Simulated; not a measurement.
All-electron atom: Tm3+ in [Xe] 4f12 (the NIST ground configuration).

All-electron calculation, scalar-relativistic Kohn-Sham, PW91, spin-polarised, spherical densities, finite nucleus; open shells are filled with parallel spins first (spin-orbit coupling, left out, can overturn this in heavy ions); Fermi nuclear charge, rms radius 5.2256 fm. Program: a radial shooting solver on a logarithmic mesh with Libxc functionals.

Energy parts (eV):
| part | energy |
|---|---|
| total | -369145.42 |
| kinetic | 401151.71 |
| electron-nucleus | -905023.12 |
| Hartree | 142497.06 |
| exchange-correlation | -7771.06 |

Orbitals (lengths in bohr, moments of r in powers of bohr):
[
 {"orbital": "1s up", "occ.": "1", "eigenvalue (eV)": "-59313.84", "<1/r>": "79.07", "<r^4>": "8.079e-07"},
 {"orbital": "1s down", "occ.": "1", "eigenvalue (eV)": "-59313.84", "<1/r>": "79.07", "<r^4>": "8.079e-07"},
 {"orbital": "2s up", "occ.": "1", "eigenvalue (eV)": "-10035.68", "<1/r>": "18.42", "<r^4>": "0.0001249"},
 {"orbital": "2s down", "occ.": "1", "eigenvalue (eV)": "-10035.66", "<1/r>": "18.42", "<r^4>": "0.0001249"},
 {"orbital": "2p up", "occ.": "3", "eigenvalue (eV)": "-8866.419", "<1/r>": "16.97", "<r^4>": "0.00009539"},
 {"orbital": "2p down", "occ.": "3", "eigenvalue (eV)": "-8866.400", "<1/r>": "16.97", "<r^4>": "0.00009538"},
 {"orbital": "3s up", "occ.": "1", "eigenvalue (eV)": "-2282.436", "<1/r>": "6.799", "<r^4>": "0.004696"},
 {"orbital": "3s down", "occ.": "1", "eigenvalue (eV)": "-2281.520", "<1/r>": "6.801", "<r^4>": "0.004691"},
 {"orbital": "3p up", "occ.": "3", "eigenvalue (eV)": "-1928.254", "<1/r>": "6.341", "<r^4>": "0.004972"},
 {"orbital": "3p down", "occ.": "3", "eigenvalue (eV)": "-1927.339", "<1/r>": "6.343", "<r^4>": "0.004966"},
 {"orbital": "3d up", "occ.": "5", "eigenvalue (eV)": "-1490.372", "<1/r>": "6.008", "<r^4>": "0.003890"},
 {"orbital": "3d down", "occ.": "5", "eigenvalue (eV)": "-1489.672", "<1/r>": "6.010", "<r^4>": "0.003883"},
 {"orbital": "4s up", "occ.": "1", "eigenvalue (eV)": "-477.5421", "<1/r>": "2.875", "<r^4>": "0.1135"},
 {"orbital": "4s down", "occ.": "1", "eigenvalue (eV)": "-475.6599", "<1/r>": "2.875", "<r^4>": "0.1136"},
 {"orbital": "4p up", "occ.": "3", "eigenvalue (eV)": "-361.0051", "<1/r>": "2.628", "<r^4>": "0.1503"},
 {"orbital": "4p down", "occ.": "3", "eigenvalue (eV)": "-359.1580", "<1/r>": "2.628", "<r^4>": "0.1505"},
 {"orbital": "4d up", "occ.": "5", "eigenvalue (eV)": "-206.1207", "<1/r>": "2.325", "<r^4>": "0.2318"},
 {"orbital": "4d down", "occ.": "5", "eigenvalue (eV)": "-204.3138", "<1/r>": "2.323", "<r^4>": "0.2328"},
 {"orbital": "4f up", "occ.": "7", "eigenvalue (eV)": "-36.6012", "<1/r>": "1.756", "<r^4>": "1.409"},
 {"orbital": "4f down", "occ.": "5", "eigenvalue (eV)": "-34.9853", "<1/r>": "1.743", "<r^4>": "1.533"},
 {"orbital": "5s up", "occ.": "1", "eigenvalue (eV)": "-84.3473", "<1/r>": "1.101", "<r^4>": "3.929"},
 {"orbital": "5s down", "occ.": "1", "eigenvalue (eV)": "-83.5094", "<1/r>": "1.096", "<r^4>": "3.996"},
 {"orbital": "5p up", "occ.": "3", "eigenvalue (eV)": "-56.6194", "<1/r>": "0.9263", "<r^4>": "7.712"},
 {"orbital": "5p down", "occ.": "3", "eigenvalue (eV)": "-56.0161", "<1/r>": "0.9204", "<r^4>": "7.886"}
]

The highest occupied level is 4f down at -34.985 eV. Summed over all electrons, <r^2> = 32.79 bohr^2, which gives a Langevin (diamagnetic) susceptibility term of -26 x 10^-6 cm^3/mol. The spin density at the nucleus is 0.407 e/bohr^3 (1s 0.005, 2s -0.527, 3s -7.014, 4s 1.888, 5s 6.055). For comparison, the ionisation energy in NIST's Atomic Spectra Database is 42.41 eV (semi-empirical). In exact Kohn-Sham theory the highest level is minus the ionisation energy, but local and semilocal functionals leave it too shallow, through self-interaction and a potential that decays too fast; potentials with the right tail come closer. The density falls to 0.001 e/bohr^3 at r = 3.11 bohr. Spin moment in Bohr magnetons: 2.

Time and hardware: the run behind this took 0.26 s (wall time) on one thread of Arm Neoverse V2. The host was shared, so the time is rough.
